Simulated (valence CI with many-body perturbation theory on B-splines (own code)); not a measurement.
**Valence orbitals of Es48+**

Computed by valence CI with perturbative core correlation (CI+MBPT): five valence electrons over a frozen Dirac-Fock core [Kr] 4d10, radial functions for each j: 7 s, 7 p, 7 d, 7 f, 4 g, 2 h, with the one-electron correlation potential Σ1, the two-electron term Σ2, the three-electron term Σ3, Breit, model QED; selected CI, second order for the rest, scaled by the run's own slope (own B-spline code, finite nucleus).

The last digits are not significant, and no measured levels were compared; by estimate large intervals hold to a few tenths of a per cent, small ones and those within an open d or f shell to about a per cent. Among the levels kept, up to 920 cm⁻¹ of a level comes from second order outside the variational space, and about a tenth of that is noise between levels of different J, which matters for small intervals. Only levels of the ground parity were solved; by the run's estimate the other parity begins above the list, which can be wrong where configurations are misplaced.

These are the spectroscopic orbitals of the CI (the correlating ones are not listed), shaped by the core and the other valence electrons. h is the expectation value of the core's Dirac-Fock operator, without the valence repulsion; Σ1 is computed up to l = 3 at one energy for each symmetry, that of its lowest orbital but kept below the first core excitation, so for empty shells it is not the orbital's own correlation shift; Breit and QED include the response of the core.

```tsv
Orbital	h (hartree)	Σ1 (cm⁻¹)	Breit (cm⁻¹)	QED (cm⁻¹)	⟨r⟩ (bohr)
5s1/2	-84.751	-21498	15909	12002	0.4909
6s1/2	-54.263	-7477	7866	6041	0.7684
7s1/2	-37.811	-3754	4495	3533	1.104
5p1/2	-81.475	-20852	23850	1696	0.4959
6p1/2	-52.546	-7661	12431	901	0.7762
7p1/2	-36.785	-3883	7077	531	1.119
5p3/2	-75.25	-15155	11336	2099	0.5403
6p3/2	-49.321	-6274	6145	1151	0.8289
7p3/2	-34.887	-3325	4188	689	1.181
5d3/2	-70.31	-15968	9287	-526	0.5440
6d3/2	-46.654	-6786	5214	-281	0.8426
7d3/2	-33.285	-3646	3158	-166	1.205
5d5/2	-69.087	-14836	6109	-44.2	0.5550
6d5/2	-46.002	-6376	3396	-14.2	0.8556
7d5/2	-32.893	-3438	2100	-5.1	1.220
4f5/2	-105.91	-32882	7956	-1931	0.2717
5f5/2	-63.446	-16236	3581	-625	0.5431
4f7/2	-105.02	-31462	2394	-1296	0.2755
5f7/2	-63.086	-15681	1413	-392	0.5471
5g7/2	-58.153		44.4	-249	0.5172
5g9/2	-58.046		-739	-161	0.5190
```

Among the shells of the start configuration 4f5, Σ1 is largest in size for 4f5/2, where it is 0.14 % of h.

Lowest root of each symmetry, sizes in configuration state functions:

| J | Parity | Roots | Reference | Variational | Second order | Change by selected CI (cm⁻¹) | Change by second order (cm⁻¹) |
| --- | --- | --- | --- | --- | --- | --- | --- |
| 1/2 | odd | 10 | 47 | 26548 | 88693 | -11390 | -19 |
| 3/2 | odd | 21 | 88 | 26308 | 45640 | -11059 | -281 |
| 5/2 | odd | 27 | 114 | 25639 | 217636 | -11713 | -338 |
| 7/2 | odd | 30 | 125 | 24245 | 330465 | -10304 | -553 |
| 9/2 | odd | 29 | 121 | 23889 | 89287 | -10489 | -850 |
| 11/2 | odd | 26 | 106 | 23493 | 82547 | -10658 | -779 |
| 13/2 | odd | 20 | 81 | 23363 | 68497 | -10483 | -747 |
| 15/2 | odd | 16 | 59 | 24456 | 49596 | -10261 | -469 |
| 17/2 | odd | 9 | 36 | 24392 | 31111 | -9692 | -150 |
| 19/2 | odd | 5 | 20 | 24389 | 14344 | -9821 | -50 |
| 21/2 | odd | 3 | 9 | 21143 | 3898 | -9682 | -4 |
| 23/2 | odd | 1 | 3 | 10577 | 4106 | -9573 | -6 |

Timing: the calculation behind this took 5.1 min (wall time) on one thread of Intel Xeon at 2.3 GHz. The host was shared with other jobs, which can slow a run.
